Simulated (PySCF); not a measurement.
## A survey of ²⁹Si NMR shifts

- PBE0/pcSseg-1 with gauge-including orbitals
- coordinates at the GFN2-xTB level
- program: PySCF 2.14
- no solvent model, one computed conformer, non-relativistic Hamiltonian, fast rotation and ring inversion assumed for equivalent nuclei

Shieldings were converted by a linear fit to measured shifts: ²⁹Si (scatter 8.9 ppm rms, 25.8 ppm with the 6 outliers that the fit left out vs TMS, solution or neat liquid). Occasional misses reach two or three times the rms, and more in compound classes unlike the fitted ones.

Problem. Give the ²⁹Si shifts of `[SiH3]O[C@H]1CO[SiH2]S1`, `N#C[C@@H](F)[SiH2][Si@@H](F)[SiH3]`, `C=C1C[C@@H](CCl)[Si@@H]1F`, `C=C(C)[Si](C)(C)[SiH3]`, `C=C1C[Si@@H](CCl)[C@H]1F`.

Solution. 
```csv
compound,environment,δ (ppm)
[SiH3:1][O:2][C@H:3]1[CH2:4][O:5][SiH2:6][S:7]1,"Si6: silicon bonded to O, S, 2 H, in a 5-membered ring",0.0
[SiH3:1][O:2][C@H:3]1[CH2:4][O:5][SiH2:6][S:7]1,"Si1: silicon bonded to O, 3 H",-34.6
[N:1]#[C:2][C@@H:3]([F:4])[SiH2:5][Si@@H:6]([F:7])[SiH3:8],"Si6: silicon bonded to F, 2 Si, H",17.8
[N:1]#[C:2][C@@H:3]([F:4])[SiH2:5][Si@@H:6]([F:7])[SiH3:8],"Si5: silicon bonded to C, Si, 2 H",-61.9
[N:1]#[C:2][C@@H:3]([F:4])[SiH2:5][Si@@H:6]([F:7])[SiH3:8],"Si8: silicon bonded to Si, 3 H",-96.8
C=C1C[C@@H](CCl)[Si@@H]1F,"silicon bonded to 2 C, F, H, in a 4-membered ring",0.3
[CH2:1]=[C:2]([CH3:3])[Si:4]([CH3:5])([CH3:6])[SiH3:7],"Si4: silicon bonded to 3 C, Si",-26.8
[CH2:1]=[C:2]([CH3:3])[Si:4]([CH3:5])([CH3:6])[SiH3:7],"Si7: silicon bonded to Si, 3 H",-103.6
C=C1C[Si@@H](CCl)[C@H]1F,"silicon bonded to 3 C, H, in a 4-membered ring",-22.0
```

Problem. Order these by ²⁹Si shift, lowest first.
A. C=C1C[Si@@H](CCl)[C@H]1F
B. C=C1[SiH2][C@H]1OC(F)(F)F
C. C=C1C[C@@H](CCl)[Si@@H]1F
D. CC(C)S[C@@H]1C[Si@@H]1CC#N

Solution. B (-113.8 ppm, silicon bonded to 2 C, 2 H, in a 3-membered ring), D (-95.0 ppm, silicon bonded to 3 C, H, in a 3-membered ring), A (-22.0 ppm, silicon bonded to 3 C, H, in a 4-membered ring), C (0.3 ppm, silicon bonded to 2 C, F, H, in a 4-membered ring).

Timing: 9 timed runs behind this (PBE0/pcSseg-1 NMR shielding; inputs of 14 to 23 atoms) took 29 s to 2.2 min of wall time each (median 71 s), on one thread of various Arm Neoverse and Intel Xeon processors. The hosts were shared with other jobs, which can slow a run.
